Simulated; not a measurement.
Relaxation of (CuOtBu)3 ring (C₁₂H₂₇Cu₃O₃) with RKS PBE-D4/def2-SVP.

```sh
$ dft run in.yaml --threads 2 --pin off --events-out ev --progress --plain --max-ram 32768MiB --backend cuda --devices 0, --max-vram 18GiB
```

```yaml
crystal:
  periodic: [false, false, false]
  atoms:
    - {symbol: Cu, position_ang: [1.003520, -0.597300, -0.872410]}
    - {symbol: O, position_ang: [0.161370, 0.552320, -2.158170]}
    - {symbol: C, position_ang: [0.837480, 1.722340, -2.557510]}
    - {symbol: C, position_ang: [2.118710, 1.314610, -3.296910]}
    - {symbol: C, position_ang: [-0.086840, 2.508520, -3.497790]}
    - {symbol: C, position_ang: [1.200880, 2.601980, -1.352610]}
    - {symbol: Cu, position_ang: [-1.100330, 0.658950, -0.726640]}
    - {symbol: O, position_ang: [-1.939450, 0.353430, 0.965450]}
    - {symbol: C, position_ang: [-3.219830, -0.237480, 0.961250]}
    - {symbol: C, position_ang: [-4.226850, 0.797510, 0.442330]}
    - {symbol: C, position_ang: [-3.259060, -1.480940, 0.062370]}
    - {symbol: C, position_ang: [-3.566920, -0.637740, 2.401540]}
    - {symbol: Cu, position_ang: [-0.432310, -0.810260, 1.101300]}
    - {symbol: O, position_ang: [1.163520, -1.750840, 0.653570]}
    - {symbol: C, position_ang: [2.277870, -1.628300, 1.506470]}
    - {symbol: C, position_ang: [3.466100, -2.339780, 0.844760]}
    - {symbol: C, position_ang: [1.937920, -2.298730, 2.844240]}
    - {symbol: C, position_ang: [2.636590, -0.156440, 1.754310]}
    - {symbol: H, position_ang: [2.733570, 0.698700, -2.639710]}
    - {symbol: H, position_ang: [1.864220, 0.726110, -4.174060]}
    - {symbol: H, position_ang: [2.685160, 2.188970, -3.605160]}
    - {symbol: H, position_ang: [0.404640, 3.406060, -3.861890]}
    - {symbol: H, position_ang: [-0.362440, 1.884450, -4.343300]}
    - {symbol: H, position_ang: [-0.994470, 2.786390, -2.965370]}
    - {symbol: H, position_ang: [0.298640, 2.820250, -0.776210]}
    - {symbol: H, position_ang: [1.650690, 3.537570, -1.676560]}
    - {symbol: H, position_ang: [1.905030, 2.077700, -0.706580]}
    - {symbol: H, position_ang: [-4.214480, 1.674700, 1.083610]}
    - {symbol: H, position_ang: [-5.231420, 0.384470, 0.422120]}
    - {symbol: H, position_ang: [-3.942500, 1.103860, -0.564010]}
    - {symbol: H, position_ang: [-2.525970, -2.210560, 0.413260]}
    - {symbol: H, position_ang: [-3.006950, -1.201920, -0.962450]}
    - {symbol: H, position_ang: [-4.246050, -1.937410, 0.072630]}
    - {symbol: H, position_ang: [-4.554960, -1.086400, 2.451260]}
    - {symbol: H, position_ang: [-3.540990, 0.240400, 3.041120]}
    - {symbol: H, position_ang: [-2.828790, -1.350420, 2.766810]}
    - {symbol: H, position_ang: [4.352470, -2.276430, 1.469580]}
    - {symbol: H, position_ang: [3.672150, -1.880590, -0.120680]}
    - {symbol: H, position_ang: [3.219120, -3.384780, 0.679410]}
    - {symbol: H, position_ang: [1.692390, -3.343980, 2.677210]}
    - {symbol: H, position_ang: [2.774050, -2.234810, 3.534890]}
    - {symbol: H, position_ang: [1.068870, -1.807390, 3.281960]}
    - {symbol: H, position_ang: [2.891540, 0.322100, 0.807470]}
    - {symbol: H, position_ang: [1.780570, 0.362470, 2.188490]}
    - {symbol: H, position_ang: [3.483540, -0.071380, 2.430590]}
basis:
  gaussian: {orbitals: def2-SVP, fitting: {mean_field: def2-universal-jkfit}}
hamiltonian: {xc: pbe, dispersion: d4}
scf: {lower_state_search: "off"}
output: {orbitals: {seedname: orbitals}}
relax: {f_tol: 0.03, max_steps: 70}
```

It took 25 s on 2 threads of AMD EPYC 7R13 on a shared host and a share (18 GiB) of an NVIDIA H100 80GB HBM3, peak host memory 0.91 GiB.

Positions (Å) and forces (eV/Å) at steps 1, 2, 3, 4, 5 of 5:

```xyz
45
step=1 energy=-152877.3838 eV
Cu    1.004   -0.597   -0.872   -0.013   -0.143   -0.100
O     0.161    0.552   -2.158   -0.180   -0.513    0.237
C     0.837    1.722   -2.558    0.337    0.689   -0.323
C     2.119    1.315   -3.297   -0.645    0.100    0.319
C    -0.087    2.509   -3.498    0.392   -0.454    0.424
C     1.201    2.602   -1.353   -0.183   -0.476   -0.470
Cu   -1.100    0.659   -0.727   -0.072    0.131   -0.076
O    -1.939    0.353    0.965    0.507    0.223   -0.052
C    -3.220   -0.237    0.961   -0.800   -0.279    0.081
C    -4.227    0.798    0.442    0.532   -0.408    0.278
C    -3.259   -1.481    0.062    0.122    0.558    0.363
C    -3.567   -0.638    2.402    0.223    0.258   -0.643
Cu   -0.432   -0.810    1.101   -0.023   -0.068    0.164
O     1.164   -1.751    0.654   -0.402    0.032   -0.393
C     2.278   -1.628    1.506    0.679   -0.019    0.482
C     3.466   -2.340    0.845   -0.622    0.285    0.274
C     1.938   -2.299    2.844    0.089    0.247   -0.673
C     2.637   -0.156    1.754   -0.246   -0.636   -0.169
H     2.734    0.699   -2.640    0.432   -0.357    0.413
H     1.864    0.726   -4.174   -0.119   -0.410   -0.605
H     2.685    2.189   -3.605    0.444    0.543   -0.232
H     0.405    3.406   -3.862    0.267    0.642   -0.276
H    -0.362    1.884   -4.343   -0.216   -0.391   -0.586
H    -0.994    2.786   -2.965   -0.609    0.220    0.329
H     0.299    2.820   -0.776   -0.508    0.184    0.359
H     1.651    3.538   -1.677    0.309    0.649   -0.125
H     1.905    2.078   -0.707    0.422   -0.291    0.457
H    -4.214    1.675    1.084   -0.019    0.614    0.398
H    -5.231    0.384    0.422   -0.706   -0.214   -0.055
H    -3.942    1.104   -0.564    0.134    0.197   -0.664
H    -2.526   -2.211    0.413    0.415   -0.479    0.177
H    -3.007   -1.202   -0.962    0.144    0.114   -0.641
H    -4.246   -1.937    0.073   -0.627   -0.372   -0.053
H    -4.555   -1.086    2.451   -0.657   -0.329    0.110
H    -3.541    0.240    3.041    0.012    0.561    0.467
H    -2.829   -1.350    2.767    0.449   -0.488    0.261
H     4.352   -2.276    1.470    0.647    0.014    0.365
H     3.672   -1.881   -0.121    0.178    0.300   -0.625
H     3.219   -3.385    0.679   -0.123   -0.713   -0.135
H     1.692   -3.344    2.677   -0.184   -0.709   -0.064
H     2.774   -2.235    3.535    0.518    0.017    0.529
H     1.069   -1.807    3.282   -0.535    0.310    0.332
H     2.892    0.322    0.807    0.160    0.344   -0.568
H     1.781    0.362    2.188   -0.493    0.370    0.265
H     3.484   -0.071    2.431    0.570    0.150    0.448
45
step=2 energy=-152877.6355 eV
Cu    1.006   -0.602   -0.872    0.010   -0.052   -0.038
O     0.177    0.568   -2.151   -0.108   -0.304    0.165
C     0.852    1.747   -2.569    0.185    0.336   -0.164
C     2.129    1.317   -3.310   -0.236    0.062    0.117
C    -0.093    2.512   -3.511    0.176   -0.158    0.172
C     1.214    2.624   -1.356   -0.062   -0.153   -0.212
Cu   -1.103    0.662   -0.730   -0.052    0.074   -0.042
O    -1.958    0.332    0.954    0.302    0.102   -0.060
C    -3.256   -0.253    0.960   -0.406   -0.135    0.043
C    -4.246    0.804    0.442    0.187   -0.178    0.110
C    -3.291   -1.498    0.056    0.010    0.220    0.154
C    -3.581   -0.642    2.411    0.063    0.091   -0.260
Cu   -0.435   -0.816    1.108   -0.024   -0.047    0.100
O     1.179   -1.738    0.666   -0.244    0.034   -0.243
C     2.306   -1.629    1.525    0.340   -0.012    0.236
C     3.481   -2.349    0.843   -0.228    0.117    0.124
C     1.946   -2.312    2.856    0.060    0.111   -0.250
C     2.660   -0.151    1.766   -0.061   -0.269   -0.028
H     2.760    0.716   -2.630    0.126   -0.086    0.106
H     1.873    0.692   -4.181   -0.032   -0.107   -0.142
H     2.709    2.189   -3.653    0.134    0.133   -0.079
H     0.383    3.426   -3.902    0.053    0.182   -0.086
H    -0.383    1.868   -4.357   -0.055   -0.105   -0.151
H    -1.009    2.795   -2.964   -0.172    0.065    0.089
H     0.297    2.866   -0.786   -0.134    0.060    0.092
H     1.693    3.568   -1.666    0.098    0.188   -0.017
H     1.904    2.085   -0.682    0.097   -0.082    0.114
H    -4.210    1.703    1.080    0.002    0.155    0.099
H    -5.277    0.416    0.429   -0.200   -0.036   -0.020
H    -3.964    1.099   -0.584    0.026    0.054   -0.185
H    -2.552   -2.241    0.411    0.111   -0.131    0.051
H    -3.029   -1.221   -0.982    0.039    0.033   -0.173
H    -4.288   -1.970    0.053   -0.182   -0.122   -0.028
H    -4.586   -1.088    2.492   -0.178   -0.092    0.053
H    -3.531    0.247    3.061    0.007    0.144    0.119
H    -2.837   -1.374    2.771    0.119   -0.140    0.076
H     4.391   -2.309    1.463    0.189   -0.009    0.085
H     3.691   -1.871   -0.130    0.058    0.082   -0.171
H     3.220   -3.404    0.657   -0.034   -0.183   -0.038
H     1.672   -3.365    2.679   -0.050   -0.176   -0.023
H     2.787   -2.276    3.568    0.133   -0.009    0.160
H     1.076   -1.800    3.306   -0.142    0.085    0.102
H     2.909    0.336    0.805    0.043    0.090   -0.158
H     1.795    0.378    2.207   -0.135    0.101    0.074
H     3.522   -0.044    2.446    0.168    0.065    0.128
45
step=3 energy=-152877.6705 eV
Cu    1.012   -0.599   -0.868    0.018    0.014    0.009
O     0.190    0.578   -2.142    0.009   -0.042    0.070
C     0.865    1.766   -2.578    0.062    0.137   -0.055
C     2.139    1.327   -3.319   -0.021   -0.019    0.016
C    -0.093    2.513   -3.520    0.012   -0.044    0.015
C     1.225    2.653   -1.374   -0.027   -0.033    0.008
Cu   -1.106    0.664   -0.733   -0.026    0.019   -0.013
O    -1.973    0.311    0.941    0.049   -0.025   -0.056
C    -3.287   -0.266    0.957   -0.147   -0.054    0.011
C    -4.264    0.803    0.443    0.036   -0.003    0.015
C    -3.335   -1.512    0.055    0.035    0.029    0.012
C    -3.599   -0.649    2.413    0.025    0.024   -0.024
Cu   -0.440   -0.824    1.114   -0.019   -0.024    0.035
O     1.190   -1.726    0.676   -0.027    0.052   -0.044
C     2.330   -1.630    1.540    0.125    0.001    0.096
C     3.493   -2.355    0.844   -0.042    0.005    0.000
C     1.961   -2.319    2.864   -0.014    0.000   -0.037
C     2.691   -0.156    1.788   -0.034   -0.018   -0.030
H     2.789    0.752   -2.622   -0.013    0.018   -0.032
H     1.880    0.665   -4.170    0.009    0.022    0.031
H     2.717    2.193   -3.703   -0.029   -0.031    0.015
H     0.366    3.435   -3.932   -0.007   -0.026    0.016
H    -0.389    1.855   -4.361    0.003    0.016    0.006
H    -1.013    2.798   -2.966    0.012   -0.006   -0.012
H     0.299    2.924   -0.817    0.035   -0.002   -0.014
H     1.734    3.592   -1.678   -0.014   -0.033   -0.002
H     1.893    2.104   -0.675   -0.017    0.015   -0.017
H    -4.199    1.714    1.072   -0.004   -0.022   -0.017
H    -5.314    0.442    0.445    0.037    0.007    0.004
H    -3.993    1.083   -0.598   -0.012    0.000    0.023
H    -2.598   -2.266    0.411   -0.017    0.010   -0.010
H    -3.066   -1.237   -0.988   -0.007   -0.007    0.017
H    -4.338   -1.987    0.043    0.014    0.019    0.008
H    -4.614   -1.083    2.520    0.028    0.013   -0.010
H    -3.523    0.244    3.066   -0.004   -0.020   -0.011
H    -2.858   -1.397    2.766   -0.016    0.014    0.000
H     4.417   -2.341    1.459   -0.029    0.003   -0.013
H     3.711   -1.861   -0.126    0.001   -0.014    0.015
H     3.218   -3.409    0.638    0.008    0.020    0.004
H     1.659   -3.370    2.676    0.008    0.023    0.009
H     2.805   -2.315    3.585   -0.021    0.003   -0.028
H     1.100   -1.792    3.330    0.020   -0.017   -0.006
H     2.935    0.338    0.822    0.000    0.001    0.016
H     1.825    0.379    2.236    0.018   -0.006   -0.006
H     3.562   -0.041    2.466   -0.017   -0.017   -0.013
45
step=4 energy=-152877.6735 eV
Cu    1.019   -0.590   -0.861    0.005    0.016    0.012
O     0.196    0.582   -2.136   -0.002   -0.035    0.055
C     0.868    1.771   -2.579    0.011    0.013   -0.010
C     2.139    1.329   -3.319    0.001    0.005    0.003
C    -0.095    2.508   -3.522    0.009   -0.002    0.010
C     1.226    2.658   -1.375   -0.008    0.007   -0.014
Cu   -1.107    0.665   -0.735   -0.014   -0.001   -0.003
O    -1.977    0.303    0.935    0.043   -0.018   -0.042
C    -3.294   -0.270    0.955   -0.018   -0.002    0.005
C    -4.265    0.805    0.444    0.004   -0.007    0.001
C    -3.343   -1.514    0.052   -0.007    0.008    0.008
C    -3.600   -0.648    2.411    0.000    0.000   -0.009
Cu   -0.441   -0.827    1.117   -0.013   -0.013    0.009
O     1.195   -1.719    0.680   -0.033    0.036   -0.036
C     2.336   -1.629    1.545    0.016   -0.004    0.006
C     3.493   -2.355    0.844   -0.002    0.005    0.004
C     1.963   -2.323    2.864    0.005    0.010   -0.004
C     2.696   -0.155    1.793    0.003   -0.011    0.009
H     2.794    0.761   -2.623   -0.012    0.012   -0.013
H     1.878    0.662   -4.165    0.001    0.012    0.017
H     2.712    2.194   -3.711   -0.009   -0.013    0.003
H     0.359    3.432   -3.934   -0.008   -0.011    0.005
H    -0.385    1.847   -4.363    0.009    0.010    0.015
H    -1.018    2.787   -2.971    0.015   -0.007   -0.008
H     0.302    2.934   -0.820    0.017   -0.004   -0.013
H     1.738    3.595   -1.682   -0.004   -0.011    0.004
H     1.892    2.110   -0.675   -0.011    0.006   -0.017
H    -4.195    1.714    1.074    0.001   -0.018   -0.009
H    -5.315    0.448    0.449    0.014    0.007    0.001
H    -3.996    1.085   -0.597   -0.004   -0.005    0.018
H    -2.608   -2.271    0.407   -0.014    0.015   -0.004
H    -3.075   -1.240   -0.991   -0.006   -0.002    0.019
H    -4.348   -1.985    0.042    0.011    0.006    0.000
H    -4.615   -1.082    2.521    0.013    0.006    0.000
H    -3.522    0.245    3.063   -0.002   -0.013   -0.013
H    -2.860   -1.397    2.766   -0.011    0.013   -0.007
H     4.417   -2.345    1.458   -0.011   -0.001   -0.009
H     3.711   -1.861   -0.126   -0.005   -0.008    0.016
H     3.215   -3.408    0.637    0.002    0.019    0.005
H     1.660   -3.372    2.672    0.008    0.019   -0.001
H     2.807   -2.322    3.584   -0.011   -0.002   -0.009
H     1.103   -1.797    3.332    0.015   -0.009   -0.009
H     2.941    0.341    0.828   -0.003   -0.013    0.015
H     1.832    0.380    2.242    0.015   -0.012   -0.007
H     3.568   -0.044    2.471   -0.009    0.000   -0.007
45
step=5 energy=-152877.6758 eV
Cu    1.034   -0.571   -0.846    0.016   -0.010   -0.006
O     0.209    0.585   -2.127    0.002    0.007    0.004
C     0.872    1.776   -2.581   -0.007   -0.007    0.003
C     2.140    1.337   -3.324    0.002    0.001   -0.002
C    -0.099    2.502   -3.522   -0.001    0.000   -0.002
C     1.230    2.671   -1.385   -0.001    0.004   -0.003
Cu   -1.109    0.655   -0.743   -0.007    0.009   -0.011
O    -1.979    0.286    0.920   -0.004   -0.009   -0.003
C    -3.302   -0.276    0.950    0.011    0.004   -0.001
C    -4.266    0.806    0.446   -0.001    0.001    0.000
C    -3.366   -1.519    0.050   -0.004   -0.001    0.001
C    -3.600   -0.649    2.408    0.000    0.000    0.001
Cu   -0.444   -0.839    1.113   -0.008   -0.004    0.015
O     1.202   -1.710    0.682    0.006    0.006    0.001
C     2.342   -1.629    1.551   -0.008   -0.002   -0.004
C     3.496   -2.357    0.849    0.002    0.000    0.000
C     1.965   -2.326    2.865    0.000   -0.001    0.000
C     2.708   -0.159    1.806    0.002   -0.001    0.003
H     2.804    0.779   -2.629    0.001    0.002    0.000
H     1.878    0.661   -4.162    0.000    0.000    0.000
H     2.705    2.201   -3.729    0.000    0.001   -0.001
H     0.344    3.431   -3.935   -0.001    0.001    0.000
H    -0.383    1.839   -4.363    0.000   -0.001    0.001
H    -1.024    2.772   -2.969    0.000   -0.001   -0.001
H     0.308    2.950   -0.831    0.001    0.001    0.001
H     1.742    3.605   -1.698    0.000    0.001   -0.001
H     1.897    2.126   -0.683    0.002    0.001    0.000
H    -4.186    1.714    1.076    0.001    0.000    0.000
H    -5.319    0.458    0.456    0.000    0.001    0.000
H    -4.000    1.086   -0.596   -0.002    0.000    0.000
H    -2.636   -2.280    0.401   -0.001   -0.001   -0.001
H    -3.103   -1.248   -0.994   -0.002    0.000   -0.001
H    -4.375   -1.982    0.047   -0.003   -0.001   -0.001
H    -4.615   -1.079    2.525    0.000    0.000    0.001
H    -3.516    0.245    3.057    0.001    0.000   -0.001
H    -2.860   -1.399    2.759   -0.002   -0.001    0.000
H     4.420   -2.352    1.462    0.001    0.000    0.000
H     3.716   -1.861   -0.120    0.001    0.000    0.001
H     3.214   -3.407    0.639    0.000    0.000    0.000
H     1.660   -3.373    2.668    0.000    0.000    0.000
H     2.807   -2.331    3.587    0.000   -0.001    0.001
H     1.105   -1.801    3.334    0.001   -0.001    0.000
H     2.955    0.339    0.843    0.001    0.000    0.001
H     1.846    0.377    2.257    0.002    0.001    0.001
H     3.579   -0.054    2.484    0.001    0.000    0.002
```

Single mean-field runs in def2-SVP are fitted with def2-universal-jkfit.
